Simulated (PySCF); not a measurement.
# RaS at RHF-CCSD

Level: RHF-CCSD. Ra cc-pVTZ-X2C, S cc-pVTZ-DK; spin-free X2C with a Gaussian nucleus (PySCF 2.14).

- state: ¹Σ⁺ (singlet), closed shell
- bond length: 2.625 Å
- harmonic wavenumber: 350 cm⁻¹
- force constant: 2.03 mdyn/Å
- rotational constant Be: 0.08732 cm⁻¹
- anharmonicity ωexe: 0.900 cm⁻¹
- vibration–rotation constant αe: 0.000278 cm⁻¹
- well depth De to Ra + S: 3.02 eV
- dissociation energy D0: 3.00 eV

Correlated steps freeze 39 core orbitals. These are scalar-relativistic numbers at best; spin–orbit coupling would shift them, the dissociation energy most. Where the molecule has an RHF reference, its open-shell atoms are computed with UHF. The CCSD T1 diagnostic is raised, a sign that a single reference may not be enough here.
